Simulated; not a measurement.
Results at the PBE0-D4/def2-TZVP geometry: HOMO–LUMO gap (ωB97M-V/def2-TZVPP) 12.84 eV; size of the dipole moment (PBE/def2-TZVPP) 1.07 D; HOMO–LUMO gap (B3LYP/def2-TZVPP) 8.35 eV.

Q: Which molecule gave them?
A. `[SiH3][SiH]1[CH2][AlH]1`
B. `CC(O)(F)C=N`
C. `C=NC(C)(O)F`
D. `C/N=C(\F)OC`

A: D. The others give `[SiH3][SiH]1[CH2][AlH]1`: 7.67, 1.21, 3.76; `C=NC(C)(O)F`: 11.84, 1.44, 6.69; `CC(O)(F)C=N`: 11.77, 1.30, 6.66.

B3LYP here is the variant with VWN-RPA as its local correlation; programs differ in this.

Wall times of runs on species here: PBE0-D4/def2-TZVP vibrational analysis (3 runs), 99 s to 3.8 min each. They ran on 2 to 4 threads of AMD EPYC 7B13 or Intel Xeon 6975P-C (where recorded). Some shared hosts; development build.
